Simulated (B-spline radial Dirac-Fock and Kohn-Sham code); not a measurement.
# How the levels of americium move as electrons are removed

Calculated with a radial B-spline solver, using multi-electron Dirac-Fock with separately optimised hole states, Breit and Lamb-shift corrections added in first order. Each ion is free and in its tabulated ground configuration. The model has no electron correlation.

Reference: Am¹³⁺, [Xe] 4f14 5d10 6s2 6p2, with 2p3/2 18757.0 eV, 3p3/2 4957.6 eV, 3d3/2 4347.8 eV, 4p1/2 1695.1 eV, 5d5/2 339.4 eV. Shifts from it, in eV (a dash: the subshell is empty, belongs to an open shell averaged over j, or its hole state is left out as unreliable):

```tsv
ion	configuration	2p3/2	3p3/2	3d3/2	4p1/2	5d5/2
Am¹⁴⁺	[Xe] 4f14 5d10 6s2 6p1	+22.3	+21.9	+22.0	+21.5	+20.0
Am¹⁵⁺	[Xe] 4f14 5d10 6s2	+45.2	+44.3	+44.5	+43.4	+40.3
Am¹⁶⁺	[Xe] 4f14 5d10 6s1	?	?	?	?	?
Am¹⁷⁺	[Xe] 4f14 5d10	+96.0	+94.2	+94.5	+92.4	+85.0
```

Task: Give the missing shifts for Am¹⁶⁺.

Result: 2p3/2 +70.3, 3p3/2 +69.0, 3d3/2 +69.2, 4p1/2 +67.7, 5d5/2 +62.5 (eV).
